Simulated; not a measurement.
Reactions of CH5BrFNSi, SMILES `CN[SiH](F)Br`.

Isolated molecules relaxed with PBE0-D4/def2-TZVP; ΔE leaves out vibrations. CCSD(T)/CBS adds triple-zeta CCSD(T) − MP2 to the extrapolated MP2 energy (def2 sets, frozen cores). This one scheme is used for every species. DFT in def2-TZVPP. B3LYP here is the variant with VWN-RPA as its local correlation; programs differ in this. def2 core potentials past Kr. For Br, Se, Sn outer-core shells are correlated without core-valence functions, which leaves a few kJ/mol of doubt a bond. Scalar relativity is left out up to krypton. Each species was taken in one conformer, which may not be the lowest.

```json
{"reaction": "`CN[SiH](F)Br` + `O[SiH2][SeH]` → `CO[SiH2][SeH]` + `N[SiH](F)Br`", "PBE0-D4 (kJ/mol)": "22", "B3LYP-D4 (kJ/mol)": "19", "CCSD/CBS(def2) (kJ/mol)": "21", "MP2/CBS(def2) (kJ/mol)": "25", "CCSD(T)/CBS(def2) (kJ/mol)": "22"}
{"reaction": "`CN[SiH](F)Br` + `[F][Sn][SH]` → `C[S][Sn][F]` + `N[SiH](F)Br`", "PBE0-D4 (kJ/mol)": "-24", "B3LYP-D4 (kJ/mol)": "-23", "CCSD/CBS(def2) (kJ/mol)": "-23", "MP2/CBS(def2) (kJ/mol)": "-29", "CCSD(T)/CBS(def2) (kJ/mol)": "-25"}
{"reaction": "`CN[SiH](F)Br` + `F[SiH3]` → `F[SiH2][SiH](F)Br` + CH₃NH₂", "PBE0-D4 (kJ/mol)": "82", "B3LYP-D4 (kJ/mol)": "91", "CCSD/CBS(def2) (kJ/mol)": "97", "MP2/CBS(def2) (kJ/mol)": "105", "CCSD(T)/CBS(def2) (kJ/mol)": "96"}
{"reaction": "`CN[SiH](F)Br` + `C=C[SiH](N)Cl` → `CN[SiH](N)F` + `C=C[SiH](Cl)Br`", "PBE0-D4 (kJ/mol)": "-1", "B3LYP-D4 (kJ/mol)": "0", "CCSD/CBS(def2) (kJ/mol)": "-2", "MP2/CBS(def2) (kJ/mol)": "-2", "CCSD(T)/CBS(def2) (kJ/mol)": "-2"}
{"reaction": "`CN[SiH](F)Br` + CH₄ → `C[SiH](F)Br` + CH₃NH₂", "PBE0-D4 (kJ/mol)": "67", "B3LYP-D4 (kJ/mol)": "74", "CCSD/CBS(def2) (kJ/mol)": "70", "MP2/CBS(def2) (kJ/mol)": "74", "CCSD(T)/CBS(def2) (kJ/mol)": "70"}
```

Largest T1 diagnostic: 0.016, for `[F][Sn][SH]`.

Wall-clock times of runs on species here (4 to 12 atoms): PBE0-D4/def2-TZVPP single point (14 runs), 0.25 to 4.1 s each on 2 to 4 threads; B3LYP-D4/def2-TZVPP single point (14 runs), 0.4 to 6.5 s each on 2 to 4 threads; CCSD(T)/def2-TZVPP single point (14 runs), 0.55 s to 4.9 min each on 2 to 4 threads, plus one NVIDIA H100 GPU for one of the runs; PBE0-D4/def2-TZVP vibrational analysis (13 runs), 1.7 s to 2.9 min each on 2 to 4 threads. They ran on various AMD EPYC, Arm Neoverse and Intel Xeon processors (where recorded). Some hosts and some GPUs were shared with other jobs. The program was a development build.
